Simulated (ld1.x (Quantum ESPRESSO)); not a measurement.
## PBE RRKJ dataset for Hg, scalar-relativistic all-electron reference.

- Element: mercury (Hg)
- Generator: ld1.x (Quantum ESPRESSO) 7.5
- Type: norm-conserving RRKJ (Kleinman–Bylander form)
- Functional: PBE
- Relativity: scalar-relativistic
- Frozen core: [Kr] 4d10 4f14
- Valence charge: 20
- Reference configuration: 5s2 5p6 5d10 6s0 6p0 (charge +2)
- Partial waves: 5s (bound): rc 0.90 bohr; 5p (bound): rc 1.30 bohr; 5d (bound): rc 1.55 bohr
- Local potential: the d channel
- Core correction: a·sin(br)/r model core inside 0.45 bohr

(1) Does this generation succeed?

## Answers

(1) No. ld1.x (Quantum ESPRESSO) 7.5 stopped with "compute_chi: n is too large": the Bessel-function wave could not be built (negative determinant in compute_phi), and the routine for χ then failed on it.

The calculation behind this lasted 0.14 s of wall time on one thread (processor not recorded).
